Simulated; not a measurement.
Compare A (`C[SiH2]C(N)F`) with its isomer B (`C[SiH2]NCF`).

Program: an electronic-structure code. Geometries: PBE0-D4/def2-TZVP. ΔE: electronic, gas phase. CBS: MP2 limit from def2 TZ/QZ plus the TZ coupled-cluster correction, frozen cores. DFT in def2-TZVPP. One conformer a species, not always the lowest.

(1) Which is lower in electronic energy at CCSD(T)/CBS, and by how much? (An estimate is asked.)

(2) Give E(B) − E(A) in kJ/mol with HF/def2-TZVPP, CCSD(T)/def2-TZVPP, PBE0-D4, CCSD/def2-TZVPP, MP2/def2-TZVPP, PBE-D4, r2SCAN-D4. (Best estimate.)

Largest T1 diagnostic: 0.011.

## Answers

(1) The calculation gave: B, by 69.0 kJ/mol.

(2) Computed: HF/def2-TZVPP -81.3, CCSD(T)/def2-TZVPP -70.1, PBE0-D4 -64.1, CCSD/def2-TZVPP -72.0, MP2/def2-TZVPP -73.5, PBE-D4 -58.2, r2SCAN-D4 -65.3. None reverses the order clearly.

In def2-TZVPP, CCSD(T) changes the Hartree–Fock value by +11.2 kJ/mol (the triples alone add +1.9 kJ/mol) and MP2 changes it by +7.8 kJ/mol. From PBE to PBE0 (25 % exact exchange), in def2-TZVPP and without D4, E(B) − E(A) moves by −5.9 kJ/mol.

Wall times of runs on species here (13 atoms): PBE-D4/def2-TZVPP single point (2 runs), 2.6 to 3.1 s each; CCSD(T)/def2-TZVPP single point (2 runs), 3.3 to 4.9 min each. They ran on 4 threads of Arm Neoverse V1 or Arm Neoverse V2. The hosts were shared, so the times are rough. The program was a development build.
